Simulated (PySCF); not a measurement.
C₅H₅N, charge +1, doublet, geometry from GFN2-xTB (a state made from the parent by changing its charge; the spin is typed, not shown lowest). Base run: DF-SCAN/pcseg-1 (PySCF).

Here is a job for PySCF.
```python
from pyscf import gto, scf, dft

mol = gto.Mole()
mol.atom = '''
    C    -0.441273    1.258854    0.041289
    C    -1.347137    0.234768   -0.157617
    C    -0.839440   -1.070877   -0.193903
    N     0.431313   -1.230443   -0.040357
    C     1.327830   -0.322393    0.148205
    C     0.909374    1.014072    0.198577
    H    -0.800518    2.283703    0.074903
    H    -2.408564    0.390670   -0.284091
    H    -1.477435   -1.932921   -0.345059
    H     2.367126   -0.605173    0.261812
    H     1.644066    1.790277    0.355624
'''
mol.basis = 'pcseg-1'
mol.charge = 1
mol.spin = 1
mol.verbose = 4
mol.build()

mf = dft.UKS(mol)
mf.xc = 'scan'
mf = mf.density_fit(auxbasis='def2-universal-jkfit')
mf.kernel()
mf.analyze()
```

Each row names what was changed in the base input (with any setting that the change needs).

| change | ΔE vs base (mEh) | grid points | electrons on the grid | outcome |
|---|---|---|---|---|
| base | 0.000 | 133536 | 40.99998 | converged |
| grids.level = 5 | 2.189 | 374704 | 41.00000 | converged |
| grids.level = 0 | - | - | - | not converged |
| grids.atom_grid = (99, 590) | 3.022 | 353336 | 41.00000 | converged |
| grids.atom_grid = (30, 110) | 18.311 | 27048 | 40.99982 | converged |
| grids.level = 2 | 8.121 | 93896 | 40.99998 | converged |
| grids.atom_grid = (75, 302) | 0.000 | 158688 | 40.99998 | converged |
| grids.level = 7 | 2.071 | 768216 | 41.00000 | converged |
| grids.radi_method = delley | 1.810 | 141776 | 40.99998 | converged |
| grids.radi_method = gauss_chebyshev | 2.866 | 129720 | 40.99998 | converged |
| grids.prune = off | -0.003 | 211400 | 40.99998 | converged |

Open shells are given as the SCF converged; they aren't shown to be the lowest states, and a large step between rows can be another state.
